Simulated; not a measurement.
Reactions of C$_{2}$H$_{6}$AlBr (`[CH3][AlH][CH2]Br`).

Calculated with an electronic-structure code (gas phase, PBE0-D4/def2-TZVP geometries, no zero-point term in ΔE). CCSD(T)/CBS is the MP2 limit (def2-TZVPP, def2-QZVPP) plus CCSD(T) − MP2 in def2-TZVPP, frozen cores. This one scheme is used for every species, atoms too. Double bonds are as drawn, so ΔE can hold a change between cis and trans. Functionals use def2-TZVPP. B3LYP here is the variant with VWN-RPA as its local correlation; programs differ in this. Open shells (•) are unrestricted, without spin–orbit coupling. Spin–orbit coupling would lower the free atoms: a little for Al, C; clearly for Br. def2 core potentials past Kr. For Br, Ge, I outer-core shells are correlated without core-valence functions, so the limit isn't a true one: a few kJ/mol of doubt a bond, and 10 to 20 or more in all where bonds break to atoms. Scalar relativity is left out up to krypton. One conformer a species, not always the lowest. Close contacts that the SMILES don't draw, and that count in the energies: Br···Al 2.72 Å in `[OH][AlH][CH2]Br`; Br···B 2.47 Å in `CBCBr`; Br···Al 2.84 Å in `[NH2][AlH][CH2]Br`.

| reaction | CCSD(T)/CBS(def2) (kJ/mol) |
| --- | --- |
| `[CH3][AlH][CH2]Br` + H₂ → `[CH3][AlH][CH3]` + HBr | -75 |
| `[CH3][AlH][CH2]Br` + `O[SiH3]` → `[CH3][AlH][O][SiH3]` + `CBr` | -168 |
| `[CH3][AlH][CH2]Br` + `CB(Cl)Br` → `[CH3][AlH][Br]` + `CB(Cl)CBr` | ? |
| `[CH3][AlH][CH2]Br` + H₂O → `[OH][AlH][CH2]Br` + CH₄ | -154 |
| `[CH3][AlH][CH2]Br` + HI → `[CH3][AlH][I]` + `CBr` | ? |
| `[CH3][AlH][CH2]Br` + `CB[S][GeH3]` → `[CH3][AlH][S][GeH3]` + `CBCBr` | -54 |
| `[CH3][AlH][CH2]Br` → Al• + Br• + 2 C• + 6 H• | 3313 |
| `[CH3][AlH][CH2]Br` → Br• + `[CH2][AlH][CH3]`• | 302 |
| `[CH3][AlH][CH2]Br` + NH₃ → `[NH2][AlH][CH2]Br` + CH₄ | ? |
| `[CH3][AlH][CH2]Br` + `N/C=C/[SiH3]` → `[CH3][AlH][SiH3]` + `N/C=C/CBr` | 33 |

Q: Fill in the missing values. (Estimate.)

A: The calculation gave: `[CH3][AlH][CH2]Br` + `CB(Cl)Br` → `[CH3][AlH][Br]` + `CB(Cl)CBr`: -106.4 kJ/mol; `[CH3][AlH][CH2]Br` + HI → `[CH3][AlH][I]` + `CBr`: -166.2 kJ/mol; `[CH3][AlH][CH2]Br` + NH₃ → `[NH2][AlH][CH2]Br` + CH₄: -109.4 kJ/mol.

Largest T1 diagnostic: 0.018, for Al•.

Wall-clock times of runs on species here (2 to 11 atoms): PBE0-D4/def2-TZVPP single point (24 runs), 0.05 to 6 s each; PBE0-D4/def2-TZVP relaxation (24 runs), 0.15 s to 2.1 min each; MP2/def2-QZVPP single point (16 runs), 4.3 to 38 s each; PBE0-D4/def2-TZVP vibrational analysis (20 runs), 0.15 s to 3.6 min each. They ran on 2 to 4 threads of various AMD EPYC, Arm Neoverse and Intel Xeon processors (where recorded). Some hosts were shared, and the program was a development build.
